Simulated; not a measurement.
Ionisation ladder of mendelevium, from Md88+ to Md100+. Each ion is in the ground configuration listed by NIST, and IE = E(next ion) - E(this ion), with E = 0 for the bare nucleus. Calculated with a radial shooting solver on a logarithmic mesh with Libxc functionals: scalar-relativistic Kohn-Sham, PBEsol, spin-polarised, spherical densities, finite nucleus; open shells are filled with parallel spins first (spin-orbit coupling, left out, can overturn this in heavy ions); Fermi nuclear charge, rms radius 5.89 fm (estimated from 0.836 A^(1/3) + 0.57 fm).

| species | configuration | IE, Delta-SCF (eV) | <r> HOMO (bohr) | IE, NIST (eV) | kind | error (eV) |
|---|---|---|---|---|---|---|
| Md88+ | [Ne] 3s2 3p1 | 13497.5 | 0.123 | 14800 | theory | -1302.5 |
| Md89+ | [Ne] 3s2 | 15289.9 | 0.120 | 15200 | theory | +89.9 |
| Md90+ | [Ne] 3s1 | 15495.1 | 0.119 | 15400 | theory | +95.1 |
| Md91+ | [Ne] | 32544 | 0.0467 | 31000 | theory | +1543.7 |
| Md92+ | [He] 2s2 2p5 | 33028 | 0.0465 | 31500 | theory | +1527.9 |
| Md93+ | [He] 2s2 2p4 | 33502 | 0.0463 | 32000 | theory | +1502.4 |
| Md94+ | [He] 2s2 2p3 | 34143 | 0.0460 | 32500 | theory | +1642.6 |
| Md95+ | [He] 2s2 2p2 | 34638 | 0.0458 | 39500 | theory | -4862.1 |
| Md96+ | [He] 2s2 2p1 | 35123 | 0.0456 | 40100 | theory | -4976.8 |
| Md97+ | [He] 2s2 | 41135 | 0.0480 | 41000 | theory | +134.7 |
| Md98+ | [He] 2s1 | 41662 | 0.0478 | 41548 | theory | +113.8 |
| Md99+ | [He] | 162849 | 0.0118 | 162066 | theory | +782.9 |
| Md100+ | 1s1 | 165095 | 0.0117 | 164764 | theory | +330.9 |

Reference values: NIST Atomic Spectra Database (exp. = measured, semi-emp. = semi-empirical, theory = theoretical value adopted there). The ionisation energy per charge of the ion left behind rises most, in proportion, at Md99+ ([He]), from 420.83 to 1628.5 eV. Open shells are spherical and high-spin; term and fine-structure splittings are not resolved. Spin-orbit splitting is averaged out at the scalar-relativistic level.

Cost: 13 timed runs behind this took 0.03 to 0.12 s of wall time each (median 0.07 s), on one thread (processor not recorded).
